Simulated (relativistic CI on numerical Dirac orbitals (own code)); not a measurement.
# Line list: Electric-dipole lines, Db⁴⁷⁺

Calculated at this level of theory: Dirac-Coulomb-Breit CI, KLI orbitals optimised for each configuration, model QED, unscaled Slater integrals (own radial code, finite nucleus).

Configuration list (outside the closed core [Ar] 3d10): 4s2.4p6.4d10.4f12, 4s2.4p6.4d9.4f13, 4s2.4p6.4d10.4f11.5s, 4s2.4p6.4d8.4f14, 4s2.4p6.4d10.4f10.5s2, 4s2.4p6.4d10.4f11.5p, 4s2.4p5.4d10.4f13, 4s2.4p6.4d10.4f10.5s.5p, 4s2.4p6.4d9.4f12.5s, 4s2.4p4.4d10.4f14, 4s.4p6.4d10.4f13, 4s2.4p6.4d8.4f13.5s, 4s2.4p6.4d10.4f11.5f, 4s2.4p6.4d10.4f11.6p, 4p6.4d10.4f14, 4s.4p6.4d9.4f14. Levels of other configurations are missing.

```
λ vac (nm)                            Lower                            Upper   A (s⁻¹)        gf  Branching (%)
    2.3008      4s2.4p6.4d10.4f12 3H_4 [11]     4s2.4p6.4d9.4f13 3G°_3 [196]  7.90e+12  4.39e+00           92.5
    2.3300       4s2.4p6.4d10.4f12 1I_6 [9]     4s2.4p6.4d9.4f13 1H°_5 [193]  7.28e+12  6.52e+00           89.8
    2.3320       4s2.4p6.4d10.4f12 1G_4 [6]     4s2.4p6.4d9.4f13 3D°_3 [189]  3.08e+12  1.76e+00           49.8
    2.3402       4s2.4p6.4d10.4f12 3H_5 [5]     4s2.4p6.4d9.4f13 3G°_4 [186]  4.45e+12  3.29e+00           68.8
    2.3509       4s2.4p6.4d10.4f12 1G_4 [6]     4s2.4p6.4d9.4f13 3G°_4 [186]  1.53e+12  1.14e+00           23.6
    2.3849      4s2.4p6.4d10.4f12 1D_2 [12]     4s2.4p6.4d9.4f13 3F°_2 [195]  4.42e+12  1.88e+00           99.0
    2.6264       4s2.4p6.4d10.4f12 3H_6 [1]     4s2.4p6.4d9.4f13 3G°_5 [106]  5.72e+12  6.51e+00           95.6
    2.6318       4s2.4p6.4d10.4f12 3F_4 [2]     4s2.4p6.4d9.4f13 3D°_3 [108]  3.92e+12  2.85e+00           83.2
    2.6655       4s2.4p6.4d10.4f12 3F_3 [7]     4s2.4p6.4d9.4f13 3D°_2 [120]  2.50e+12  1.33e+00           64.5
    2.6795       4s2.4p6.4d10.4f12 1G_4 [6]     4s2.4p6.4d9.4f13 3F°_3 [117]  2.34e+12  1.76e+00           58.1
    2.6831       4s2.4p6.4d10.4f12 3H_5 [5]     4s2.4p6.4d9.4f13 3G°_4 [114]  2.40e+12  2.33e+00           66.5
    2.7124       4s2.4p6.4d10.4f12 1I_6 [9]     4s2.4p6.4d9.4f13 3H°_5 [121]  1.80e+12  2.19e+00           61.0
    2.7235       4s2.4p6.4d10.4f12 1D_2 [3]     4s2.4p6.4d9.4f13 1D°_2 [100]  3.17e+12  1.76e+00           97.5
    2.7372       4s2.4p6.4d10.4f12 3F_4 [2]      4s2.4p6.4d9.4f13 3F°_4 [93]  2.29e+12  2.31e+00           96.0
    2.7409       4s2.4p6.4d10.4f12 3H_6 [1]      4s2.4p6.4d9.4f13 3H°_6 [90]  9.80e+11  1.43e+00           92.6
    4.2377  4s2.4p6.4d10.4f11.5s 5I°_8 [14]  4s2.4p6.4d10.4f11.5p 5I_8 [200]  1.11e+12  5.08e+00           61.7
    4.2662  4s2.4p6.4d10.4f11.5s 5I°_8 [14]  4s2.4p6.4d10.4f11.5p 5K_9 [198]  1.87e+12  9.69e+00          100.0
    4.2775  4s2.4p6.4d10.4f11.5s 3I°_7 [15]  4s2.4p6.4d10.4f11.5p 5I_8 [200]  6.86e+11  3.20e+00           38.2
    4.2833  4s2.4p6.4d10.4f11.5s 3I°_7 [15]  4s2.4p6.4d10.4f11.5p 3H_6 [199]  1.55e+12  5.54e+00           97.2
    12.766  4s2.4p6.4d10.4f11.5s 3I°_7 [15]   4s2.4p6.4d10.4f11.5p 3K_8 [98]  4.35e+10  1.81e+00           61.3
```

Terms are leading LS components. Brackets give the number of a level in order of energy, since labels repeat. The list gives strong lines, with weight on those to low levels, without lines whose two gauges differ by over a factor of 2.5, among the lowest 200 of 2843 levels, so that lines to higher ones, which can be the strongest, are missing. Levels whose partners in the same complex of configurations lie outside the list can be far off, and so can their lines. Rates are taken at the computed energies, electric ones in the length gauge.

At this charge energies of transitions that change n are usually good to better than 1 %, and those within a shell (Δn = 0) to a few per cent.

LS names give the leading component of a level, which can be under half, so a name can repeat, a term be missing and a line seem to break the LS rules.

Cost: the calculation behind this took 1.7 s on one thread (processor not recorded).
